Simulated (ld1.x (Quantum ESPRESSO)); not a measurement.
Logarithmic derivatives: curium (Cm), PAW

ld1.x (Quantum ESPRESSO) 7.5 input, shortened:

```
&input
   title='Cm', zed=96., rel=2, dft='PZ', iswitch=3,
   config='[Rn] 5f7 6d1 7s2 7p0', rel_dist='average'
 /
 &inputp
   pseudotype=3, lpaw=.true., tm=.true., lloc=-1, rcloc=3.55,
   nlcc=.false.,
   which_augfun='BG', rmatch_augfun=1.95
 /
6
6S  1  0   2.00   0.00  1.90  2.30  0.0
7S  2  0   2.00   0.00  1.90  2.30  0.0
6P  2  1   6.00   0.00  2.50  2.90  0.0
7P  3  1   0.00   0.00  2.50  2.90  0.0
6D  3  2   1.00   0.00  2.90  4.05  0.0
6D  3  2   0.00   1.25  2.90  4.05  0.0
 &test
   configts(1)='6s2 6p6 6d1 7s2 7p0'
 /
```

Open shells are filled in proportion to 2j + 1 (rel_dist='average').

The phase is arctan(r·u′/u) with u = r·R(r), unwrapped; energies in Ry, scanned from -6 to 5 Ry. A pole is an energy at which the radial function vanishes at the test radius. The pseudo phase is shifted by a multiple of π to meet the all-electron one at the reference energy, and phase errors are pseudo minus all-electron; the curves can meet again beyond the range given. Levels narrower than the energy grid can be missing from the lists of poles.

Problem. For each channel, where are the poles, and over which energies does the pseudopotential scatter like the atom?

Solution.

```
channel  radius (bohr)  reference energy (Ry)  poles, all-electron      poles, pseudo  unbroken range about the reference energy with phases within 0.05 rad  phase error 1 Ry above the reference energy (rad)
      s           4.39                  -0.35           0.09, 3.12         0.09, 3.08                                                              below 4.5                                             -0.000
   p3/2           4.39                  -0.08    -1.70, 1.00, 4.45  -1.70, 1.00, 3.94                                                              below 2.0                                             -0.002
   d3/2           4.39                  -0.19          -0.03, 2.21  -0.03, 2.03, 4.24                                                              below 2.2                                             -0.035
   d5/2           4.39                  -0.15           0.05, 2.32   0.05, 2.02, 3.90                                                              below 2.0                                             -0.024
```

The ghost test of this file was not conclusive.

Phases in the d5/2 channel:

```json
{"E (Ry)": "-6.00", "all-electron": "1.477", "pseudo": "1.478"}
{"E (Ry)": "-5.48", "all-electron": "1.473", "pseudo": "1.473"}
{"E (Ry)": "-4.96", "all-electron": "1.468", "pseudo": "1.468"}
{"E (Ry)": "-4.44", "all-electron": "1.462", "pseudo": "1.462"}
{"E (Ry)": "-3.92", "all-electron": "1.455", "pseudo": "1.455"}
{"E (Ry)": "-3.40", "all-electron": "1.446", "pseudo": "1.446"}
{"E (Ry)": "-2.88", "all-electron": "1.435", "pseudo": "1.435"}
{"E (Ry)": "-2.36", "all-electron": "1.420", "pseudo": "1.420"}
{"E (Ry)": "-1.84", "all-electron": "1.398", "pseudo": "1.399"}
{"E (Ry)": "-1.32", "all-electron": "1.363", "pseudo": "1.364"}
{"E (Ry)": "-0.80", "all-electron": "1.288", "pseudo": "1.288"}
{"E (Ry)": "-0.28", "all-electron": "0.640", "pseudo": "0.638"}
{"E (Ry)": "0.24", "all-electron": "-1.719", "pseudo": "-1.722"}
{"E (Ry)": "0.76", "all-electron": "-2.177", "pseudo": "-2.194"}
{"E (Ry)": "1.28", "all-electron": "-4.261", "pseudo": "-4.261"}
{"E (Ry)": "1.80", "all-electron": "-4.609", "pseudo": "-4.631"}
{"E (Ry)": "2.32", "all-electron": "-4.713", "pseudo": "-4.969"}
{"E (Ry)": "2.84", "all-electron": "-4.788", "pseudo": "-7.714"}
{"E (Ry)": "3.36", "all-electron": "-4.901", "pseudo": "-7.812"}
{"E (Ry)": "3.88", "all-electron": "-5.469", "pseudo": "-7.853"}
{"E (Ry)": "4.40", "all-electron": "-7.528", "pseudo": "-7.881"}
{"E (Ry)": "4.92", "all-electron": "-7.738", "pseudo": "-7.906"}
```

Time and hardware: the calculation behind this took 3.2 s (wall time) on one thread (processor not recorded).
